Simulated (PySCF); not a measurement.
# A survey of ³¹P NMR shifts

[PySCF 2.14: structure optimised with GFN2-xTB; shieldings: GIAO PBE0/pcSseg-1; a single conformation; gas phase; averaged over atoms made equivalent by symmetry, fast rotation or ring inversion; relativity neglected]

Shieldings were converted by a linear fit to measured shifts: ³¹P (scatter 18.1 ppm rms vs H3PO4, solution or neat liquid). Occasional misses reach two or three times the rms, and more in compound classes unlike the fitted ones.

Task: Give the ³¹P shifts of `COC(C)=C=PCP`, `Cc1cpcn1C1CCC1`, `CC[C@@H](C)[P@@H](=O)C(C)C`, `CC1=CC[P@@](=O)(P)C1`, `Cc1ccpc(N(C)C)c1`.

Result: 
```csv
compound,environment,δ (ppm)
[CH3:1][O:2][C:3]([CH3:4])=[C:5]=[P:6][CH2:7][PH2:8],P6: phosphorus bonded to 2 C,131.2
[CH3:1][O:2][C:3]([CH3:4])=[C:5]=[P:6][CH2:7][PH2:8],"P8: phosphorus bonded to C, 2 H",-115.4
Cc1cpcn1C1CCC1,"phosphorus bonded to 2 C, in a 5-membered ring",96.6
CC[C@@H](C)[P@@H](=O)C(C)C,"phosphorus bonded to 2 C, O, H",21.5
[CH3:1][C:2]1=[CH:3][CH2:4][P@@:5](=[O:6])([PH2:7])[CH2:8]1,"P5: phosphorus bonded to 2 C, O, P, in a 5-membered ring",51.2
[CH3:1][C:2]1=[CH:3][CH2:4][P@@:5](=[O:6])([PH2:7])[CH2:8]1,"P7: phosphorus bonded to P, 2 H",-145.3
Cc1ccpc(N(C)C)c1,"phosphorus bonded to 2 C, in a 6-membered ring",107.7
```

Task: Order these by ³¹P shift, lowest first.
A. CC(C)(C)CP(C)(C)=O
B. CCc1cn(C2CC2)cp1
C. CC[P@](C)(=O)C(C)(C)C

Result: A (13.4 ppm, phosphorus bonded to 3 C, O), C (29.1 ppm, phosphorus bonded to 3 C, O), B (105.7 ppm, phosphorus bonded to 2 C, in a 5-membered ring).

Cost: 8 timed runs behind this (PBE0/pcSseg-1 NMR shielding; inputs of 18 to 26 atoms) took 57 s to 3.7 min of wall time each (median 98 s), on one thread of various Arm Neoverse and Intel Xeon processors (where recorded). Some hosts were shared with other jobs, which can slow a run.
